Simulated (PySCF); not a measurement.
# Small edits and their spectra

Starting compound: SMILES CCO/C([SiH3])=C/[SiH2]F, C4H11FOSi2.

¹H NMR (400 MHz, computed): δ 5.57 (m, 2H), 5.12 (m, 1H), 4.11 (s, 3H), 3.78 (q, 2H), 1.45 (t, 3H). ¹³C{¹H} NMR (computed): δ 177.3 (C), 104.5 (CH), 64.8 (CH2), 17.0 (CH3).

One averaged value for each set of equivalent atoms, in vacuum, single conformer, non-relativistic Hamiltonian. σ from GIAO-PBE0/pcSseg-1; GFN2-xTB geometry; PySCF.

Chemical shifts δ = σref − σ; ¹H (σ = 31.72 ppm), ¹³C (σ = 186.93 ppm) vs TMS, all at this level. Splittings of carbon signals by F and P are missing where no couplings were computed. Where no couplings were computed, multiplicities follow the n + 1 count of equivalent neighbours, and m marks all less simple cases (inequivalent or close neighbours, rings, F or P nearby). Shifts are as computed. Against solution values, carbons near 30 ppm lie about +3 ppm off and those near 130 ppm about +5 ppm. Of 1211 compounds with measured shifts, 218 miss one by over three times the rms of a fit or turn the order of signals round; such compounds aren't used in these exercises.

**Question.** What are the spectra after this edit: ring closed by a new Si-C bond, giving `F[Si@H]1C=C([SiH3])OCC1`?

**Answer.** ¹H NMR (400 MHz, computed): δ 5.57 (m, 1H), 5.03 (m, 1H), 4.80 (m, 1H), 4.19 (m, 1H), 4.08 (s, 3H), 0.92 (m, 1H), 0.90 (m, 1H). ¹³C{¹H} NMR (computed): δ 185.7 (C), 110.7 (CH), 67.5 (CH2), 16.2 (CH2).

**Question.** What are the spectra after this edit: SiH2 inserted into a C-C bond, giving `C[SiH2]CO/C([SiH3])=C\[SiH2]F`?

**Answer.** ¹H NMR (400 MHz, computed): δ 5.78 (m, 2H), 5.15 (m, 1H), 4.29 (m, 2H), 4.11 (s, 3H), 3.47 (t, 2H), 0.33 (t, 3H). ¹³C{¹H} NMR (computed): δ 183.6 (C), 105.9 (CH), 55.4 (CH2), -8.6 (CH3).

**Question.** What are the spectra after this edit: SiH2 inserted into a C-Si bond, giving `CCO/C(=C\[SiH2]F)[SiH2][SiH3]`?

**Answer.** ¹H NMR (400 MHz, computed): δ 5.53 (m, 2H), 5.46 (m, 1H), 4.35 (q, 2H), 4.03 (q, 2H), 3.58 (t, 3H), 1.36 (t, 3H). ¹³C{¹H} NMR (computed): δ 179.8 (C), 122.7 (CH), 70.2 (CH2), 17.8 (CH3).

Timing: 4 timed runs behind this (PBE0/pcSseg-1 NMR shielding; inputs of 17 to 22 atoms) took 30 to 66 s of wall time each, on one thread of Arm Neoverse V1. The hosts were shared, so the times are rough.
